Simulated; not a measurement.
Results at the PBE0-D4/def2-TZVP geometry: LUMO energy (PBE/def2-TZVPP) -0.84 eV; LUMO energy (ωB97M-V/def2-TZVPP) 1.98 eV; size of the dipole moment (ωB97M-V/def2-TZVPP) 2.03 D.

Each molecule was computed in one conformer, which needn't be the lowest.

**Question.** Which molecule gave them?
A. `CO[SiH](Cl)I`
B. `CO[Si](F)(F)SC`
C. `CO[SiH](Br)O[SiH3]`
D. `CO[Si](OC)(OC)SC`

**Answer.** B. The others give `CO[SiH](Br)O[SiH3]`: -0.79, 1.80, 1.30; `CO[SiH](Cl)I`: -1.42, 1.31, 2.04; `CO[Si](OC)(OC)SC`: -0.33, 2.41, 0.84.

Wall-clock time of a run on species here: PBE0-D4/def2-TZVP vibrational analysis, 4.9 min. It ran on 4 threads (processor not recorded). Development build of the program.
